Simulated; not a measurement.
`[F][Zn][Cl]` and `[Cl][Zn][Br]` differ in one atom or group.

PBE0-D4/def2-TZVP geometries, multiplicity 1.

Outer-core shells of Br are correlated without core-valence functions. Scalar relativity is left out up to krypton. Spin–orbit coupling is left out.

```csv
property,`[F][Zn][Cl]`
size of the dipole moment (PBE/def2-TZVPP) / D,0.65
HOMO–LUMO gap (PBE0/def2-TZVPP) / eV,7.64
HOMO–LUMO gap (B3LYP/def2-TZVPP) / eV,6.99
vertical ionisation energy (CCSD(T)/def2-TZVPP) / eV,12.07
"ideal-gas entropy at 298 K and 1 bar (rigid rotor, harmonic PBE0-D4/def2-TZVP) / J/(mol·K)",271
LUMO energy (B3LYP/def2-TZVPP) / eV,-2.16
```

(1) Give the same properties after the change, and the shifts. (Estimate.)

Answers

(1) The calculation gave: 
| property | `[Cl][Zn][Br]` | shift |
| --- | --- | --- |
| size of the dipole moment (PBE/def2-TZVPP) / D | 0.31 | -0.34 |
| HOMO–LUMO gap (PBE0/def2-TZVPP) / eV | 7.03 | -0.61 |
| HOMO–LUMO gap (B3LYP/def2-TZVPP) / eV | 6.43 | -0.56 |
| vertical ionisation energy (CCSD(T)/def2-TZVPP) / eV | 11.14 | -0.93 |
| ideal-gas entropy at 298 K and 1 bar (rigid rotor, harmonic PBE0-D4/def2-TZVP) / J/(mol·K) | 294 | 23 |
| LUMO energy (B3LYP/def2-TZVPP) / eV | -2.04 | 0.12 |

With PBE0 the HOMO rises by 0.69 eV and the LUMO rises by 0.08 eV, so the gap narrows by about 0.61 eV. PBE moves the HOMO by 0.52 eV and ωB97M-V by 0.77 eV. Dipoles are sizes alone; their direction can turn.

B3LYP here is the variant with VWN-RPA as its local correlation; programs differ in this.

Wall times of runs on species here (3 atoms): PBE0-D4/def2-TZVPP single point (2 runs), 1 to 1.6 s each; B97M-V/def2-TZVPP single point (2 runs), 2.5 to 3.8 s each; wB97M-V/def2-TZVPP single point (2 runs), 3.2 to 5.5 s each; PBE0-D4/def2-TZVP relaxation (2 runs), 4.8 to 7 s each; PBE0-D4/def2-TZVP vibrational analysis (2 runs), 14 to 23 s each. They ran on 4 threads of Arm Neoverse V1 or Arm Neoverse V2. The hosts were shared, and the program was a development build.
